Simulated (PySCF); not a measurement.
What moves σ(Si)?

GIAO PBE0/pcSseg-1 on GFN2-xTB geometries (PySCF, gas phase, non-relativistic):

| SMILES | IAO charge (e) of Si | σ(Si) (ppm) |
| --- | --- | --- |
| C[C@@H](Cl)C[SiH2]F | 1.085 | 348.7 |
| C/C(F)=C\[SiH2]F | 1.090 | 355.9 |
| C[C@@H](F)C[SiH2]F | 1.101 | 340.8 |
| FCC[SiH2]F | 1.100 | 339.1 |
| C[C@@H](F)C[SiH2]CF | 0.757 | 393.0 |
| C=C(F)C[SiH2]F | 1.112 | 342.0 |

**Question.** Fit σ(Si) as a line in the IAO charge of Si. How well does it hold?

**Answer.** σ = 500.5 − 141.5 x, with x in e; correlation -0.96, rms deviation 4.9 ppm, largest 9.6 ppm at `C/C(F)=C\[SiH2]F`. A charge says how many electrons sit at the atom, not how easily they circulate, so such a line holds only within like compounds.

**Question.** A further member, `O=C[C@@H](F)C[SiH2]F`, has x = 1.090. What does the line predict, and what does the calculation give?

**Answer.** The line gives 346.3 ppm; the calculation 352.2 ppm, a difference of 5.9 ppm, within the usual scatter of the fit.

Time and hardware: 7 timed runs behind this (PBE0/pcSseg-1 NMR shielding; inputs of 11 to 17 atoms) took 12 to 22 s of wall time each (median 17 s), on one thread of various Arm Neoverse and Intel Xeon processors. The hosts were shared with other jobs.
